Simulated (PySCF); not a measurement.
Lowest singlet excitation (eV) of eight silicon and germanium compounds: TDA-PBE beside TDA-CAM-B3LYP, computed with PySCF for isolated molecules in the bases named; differences from unrounded values. The eight are the first of their class met in an unordered collection, after screening for sound electronic states; none was chosen by its value. Each molecule has one DFT geometry for both levels.

```csv
molecule,basis,TDA-CAM-B3LYP,TDA-PBE,difference
"CH4N2OSi, SMILES N[SiH2]N=C=O",def2-SVPD,6.84,5.99,-0.85
"C₃H₆FNSi, SMILES N#CCC[SiH2]F",def2-SVPD,7.61,6.81,-0.80
"H11NSi4, SMILES [SiH3]N[SiH2][SiH2][SiH3]",def2-SVPD,5.67,(withheld),(withheld)
"GeCl4, SMILES [Cl][Ge]([Cl])([Cl])[Cl]",def2-SVPD,6.16,(withheld),(withheld)
"C₃H₆GeO, SMILES C#CC[O][GeH3]",def2-SVPD,6.06,(withheld),(withheld)
"CH₈N₂OSi, SMILES CN[Si@@H](N)O",def2-SVPD,6.36,5.28,-1.08
"C3H7ClSi, SMILES [SiH2](C1CC1)Cl",def2-SVPD,7.48,6.51,-0.98
"CH7BOSi, SMILES CBO[SiH3]",def2-SVPD,6.36,5.85,-0.51
```

Q: Some entries are withheld; supply them. (The exact figures need the calculation; the answer reports its results.)

A: 
- H11NSi4, SMILES [SiH3]N[SiH2][SiH2][SiH3], TDA-PBE: 4.78
- H11NSi4, SMILES [SiH3]N[SiH2][SiH2][SiH3], difference: -0.89
- GeCl4, SMILES [Cl][Ge]([Cl])([Cl])[Cl], TDA-PBE: 5.03
- GeCl4, SMILES [Cl][Ge]([Cl])([Cl])[Cl], difference: -1.13
- C₃H₆GeO, SMILES C#CC[O][GeH3], TDA-PBE: 5.17
- C₃H₆GeO, SMILES C#CC[O][GeH3], difference: -0.89

TDA-PBE lies below TDA-CAM-B3LYP in 8 and above it in 0 of the eight; the mean signed difference is -0.89 and the largest -1.13 eV.
